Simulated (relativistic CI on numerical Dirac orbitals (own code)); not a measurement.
## Slater and spin-orbit integrals, Np34+

Calculated at this level of theory: Dirac-Coulomb-Breit CI, KLI orbitals optimised for each configuration, model QED, unscaled Slater integrals (own radial code, finite nucleus).

Slater integrals F^k, G^k are unscaled and averaged over j, outside the closed core [Ar] 3d10; ζ comes from projecting the Hamiltonian with its Breit term on Σ l·s of the shell.

- 4s2.4p6.4d10.4f13: ζ(4f) = 28258 cm⁻¹; <r>(4f) = 0.328, <r^2>(4f) = 0.1239 (bohr units).
- 4s2.4p6.4d10.4f12.5s: F^2(4f,4f) = 320260, F^4(4f,4f) = 208310, F^6(4f,4f) = 152180, ζ(4f) = 28753, G^3(4f,5s) = 45818 cm⁻¹; <r>(4f) = 0.3259, <r^2>(4f) = 0.1222, <r>(5s) = 0.5843, <r^2>(5s) = 0.3807 (bohr units).
- 4s2.4p6.4d9.4f14: ζ(4d) = 152230 cm⁻¹; <r>(4d) = 0.3412, <r^2>(4d) = 0.1335 (bohr units).

Averages of the first 10 configurations, taken without configuration mixing, which lowers the lowest level and can move excited configurations by several eV; other configurations of the list can lie among them:

```json
{"Configuration": "4s2.4p6.4d10.4f13", "Parity": "odd", "States": "14", "Average energy above the lowest level (eV)": "5.3"}
{"Configuration": "4s2.4p6.4d10.4f12.5s", "Parity": "even", "States": "182", "Average energy above the lowest level (eV)": "198.6"}
{"Configuration": "4s2.4p6.4d9.4f14", "Parity": "even", "States": "10", "Average energy above the lowest level (eV)": "385.8"}
{"Configuration": "4s2.4p6.4d10.4f11.5s2", "Parity": "odd", "States": "364", "Average energy above the lowest level (eV)": "404.8"}
{"Configuration": "4s2.4p6.4d10.4f12.5p", "Parity": "odd", "States": "546", "Average energy above the lowest level (eV)": "326.0"}
{"Configuration": "4s2.4p6.4d10.4f11.5s.5p", "Parity": "even", "States": "4368", "Average energy above the lowest level (eV)": "528.6"}
{"Configuration": "4s2.4p5.4d10.4f14", "Parity": "odd", "States": "6", "Average energy above the lowest level (eV)": "768.3"}
{"Configuration": "4s2.4p6.4d10.4f12.5d", "Parity": "even", "States": "910", "Average energy above the lowest level (eV)": "475.1"}
{"Configuration": "4s2.4p6.4d10.4f11.5p2", "Parity": "odd", "States": "5460", "Average energy above the lowest level (eV)": "659.9"}
{"Configuration": "4s2.4p6.4d10.4f11.5s.5d", "Parity": "odd", "States": "7280", "Average energy above the lowest level (eV)": "680.9"}
```

The run behind this took 3.1 s of wall time on one thread (processor not recorded).
